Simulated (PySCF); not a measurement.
Values are calculated unless marked as measured or tabulated.
C2H10GeNSi

C2H10GeNSi is a small molecule (built as: C site whose three back bonds go to NHSiH3, CH3, GeH3), neutral, doublet. The structure, one conformer, was relaxed in the gas phase by PBE0-D3(BJ)/def2-SVP. No frequency run checks that it is a minimum.

SMILES: C[C]([GeH3])N[SiH3]

```tsv
atom	x (Å)	y (Å)	z (Å)
C1	-0.223	0.191	0.393
N2	-0.334	-0.573	-0.765
Si3	0.942	-1.157	-1.813
C4	1.124	0.731	0.732
Ge5	-1.819	0.734	1.316
H6	-1.259	-0.951	-0.942
H7	0.233	-1.833	-2.938
H8	1.781	-0.034	-2.326
H9	1.861	-2.142	-1.157
H10	1.460	1.521	0.030
H11	1.900	-0.059	0.716
H12	1.137	1.172	1.740
H13	-2.907	-0.335	1.061
H14	-1.529	0.848	2.826
H15	-2.394	2.095	0.845
```

EPR values by unrestricted B3LYP, IGLO-III on C N Si, def2-TZVP-core on Ge, pcH-1 on H (-core: s and p functions uncontracted, three tight s functions added).

**Question.** Predict g and the largest hyperfine couplings. Where does the spin sit?

**Answer.** g = 2.0008, 2.0017, 2.0035. The spin sits on C1 (81 %, bonded to 1 C + 1 Ge + 1 N) by Mulliken populations.
| atom | isotope | isotropic (MHz) | dipolar, principal values (MHz) |
| --- | --- | --- | --- |
| C1 | 13C | 80.6 | -65.0, -63.5, 128.5 |
| H10 | 1H | 110.8 | -3.6, -3.2, 6.8 |
| H15 | 1H | 80.4 | -2.2, -2.1, 4.2 |
| H11 | 1H | 62.0 | -4.2, -3.3, 7.4 |
| H9 | 1H | 30.9 | -1.9, -1.4, 3.3 |
| C4 | 13C | -27.2 | -1.4, -1.1, 2.5 |

**Question.** How do the isotropic couplings move with BHandHLYP?

**Answer.** C1 80.6 to 111.9 MHz, H10 110.8 to 113.4 MHz, H15 80.4 to 78.3 MHz, H11 62.0 to 64.7 MHz.

Hyperfine couplings lack scalar relativity, which matters from Cu on.

Time and hardware: of two timed runs behind this (inputs of 15 atoms), the shorter needed 3.6 min of wall time and the longer 4 min, on one thread of Arm Neoverse V1. The hosts were shared, so the times are rough.
